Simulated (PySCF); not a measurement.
An unknown is described by computed data only.

Elements present: C, Cl, H and Si. Monoisotopic mass: 165.9857 u.

* UV, strongest line: among the 8 lowest singlet transitions: S2 at 5.67 eV (219 nm, f = 0.060) [TDDFT B3LYP/def2-SVPD]
* 13C NMR: chemical shifts (computed TMS as zero) by class: 28.7 (1 C), 11.0 (1 C), 5.2 (1 C) ppm [GIAO PBE0/pcSseg-1]
* 1H NMR: chemical shifts (computed TMS as zero) by class: 5.28 (1 H), 5.26 (1 H), 4.97 (1 H), 3.94 (3 H), 2.65 (1 H), 2.33 (1 H), 1.89 (1 H), 1.88 (1 H), 1.49 (1 H) ppm [GIAO PBE0/pcSseg-1]
* Rotational structure: rotational constants A, B, C: 1.739, 0.634, 0.565 GHz [GFN2-xTB]
* UV, first state: lowest singlet excitation: 5.58 eV (222 nm, f = 0.017) [TDDFT B3LYP/def2-SVPD]
* NMR, other nuclei: isotropic shieldings of nuclei other than C and H, by class: 373 (1 Si), 384 (1 Si), 417 (1 Si), 1075 (1 Cl) ppm [GIAO PBE0/pcSseg-1]
* Dipole: 1.33 D [B3LYP/def2-SVPD]
* Polarisability: 131.2 au [B3LYP/def2-SVPD]
* Triplet: lowest triplet excitation (Tamm–Dancoff): 5.01 eV [TDA B3LYP/def2-SVPD]

The electronic properties come from PySCF, for the isolated species, density fitting. Levels stand in brackets. The structure is a single GFN2-xTB conformer in the gas phase; no vibrational or solvent corrections. Each NMR value is the plain mean over a class of atoms that symmetry, rotation or inversion makes alike.

Problem. Which formula fits the mass and the elements?

Solution. C3H11ClSi3 (calculated 165.9857). No other formula that holds each of these elements comes within 0.0003 u with a fitting electron parity and a possible valence count.

Problem. Propose a structure and show how it fits.

Solution. Numbering: `[SiH3:1][C@@H:2]1[CH2:3][CH2:4][Si@H:5]1[SiH2:6][Cl:7]`. Its formula, C3H11ClSi3, gives 1 degree of unsaturation: 1 ring and 0 π bonds in the structure found. 3 carbons fall into 3 classes; from least to most shielded: four-membered-ring carbon [C3] (28.7 ppm), ring sp3 carbon bound to silicon [C4] (11.0 ppm), ring sp3 carbon bound to silicon [C2] (5.2 ppm). Hydrogen classes from least to most shielded: 1 H on a chlorine-bound silicon, Si6 (5.28 ppm), 1 H on a chlorine-bound silicon, Si6 (5.26 ppm), 1 H on an SiH silicon, Si5 (4.97 ppm), 3 H on an SiH3 silicon, Si1 (3.94 ppm), 1 H on a four-membered-ring carbon, C3 (2.65 ppm), 1 H on a four-membered-ring carbon, C3 (2.33 ppm), 1 H on an sp3 carbon bound to silicon, C4 (1.89 ppm), 1 H on an sp3 carbon bound to silicon, C2 (1.88 ppm), 1 H on an sp3 carbon bound to silicon, C4 (1.49 ppm). The other shieldings belong to: 373 ppm, SiH silicon [Si5]; 384 ppm, chlorine-bound silicon [Si6]; 417 ppm, SiH3 silicon [Si1]; 1075 ppm, silicon-bound chlorine [Cl7]. S1 is mainly HOMO−1→LUMO (weight 0.76); the largest Löwdin shares of the orbital it empties are 0.23 on an sp3 carbon bound to silicon, 0.19 on the SiH silicon, 0.13 on the chlorine-bound silicon and 0.10 on the four-membered-ring carbon, of the orbital it fills 0.28 on the chlorine-bound silicon, 0.26 on the SiH silicon, 0.11 on the silicon-bound chlorine and 0.07 on an sp3 carbon bound to silicon. The optimised geometry has point group C1 and is an asymmetric top. Structure: `[SiH3][C@@H]1CC[Si@H]1[SiH2]Cl`. Computed isomers that give other values at the same levels: `C=C(C)[SiH2][Si@H]([SiH3])Cl` (13C chemical shifts (computed TMS as zero) by class: 151.6 (1 C), 137.0 (1 C), 29.6 (1 C) ppm); `[SiH3][C@@H]1CC[Si@@H]1[SiH2]Cl` (1H chemical shifts (computed TMS as zero) by class: 5.54 (1 H), 5.41 (1 H), 5.21 (1 H), 4.04 (3 H), 2.78 (1 H), 2.06 (1 H), 1.48 (1 H), 1.42 (1 H), 1.31 (1 H) ppm); `C=CC[Si@H]([SiH3])[SiH2]Cl` (13C chemical shifts (computed TMS as zero) by class: 144.1 (1 C), 120.3 (1 C), 22.2 (1 C) ppm). The assignments are read from this structure; whether some other isomer fits the data as well wasn't checked. The mirror image fits equally.

The values belong to the conformer `[SiH3:1][C@@H:2]1[CH2:3][CH2:4][Si@H:5]1[SiH2:6][Cl:7]`: C4–Si5–Si6–Cl7 72°.

Wall-clock times with 18 atoms in the input: PBE0/pcSseg-1 NMR shielding (4 runs), 38 to 82 s each; TDDFT B3LYP/def2-SVPD, 1.7 min. They ran on one thread of Arm Neoverse N1 or Arm Neoverse V1. Each time covers all that its run computed. The hosts were shared with other jobs.
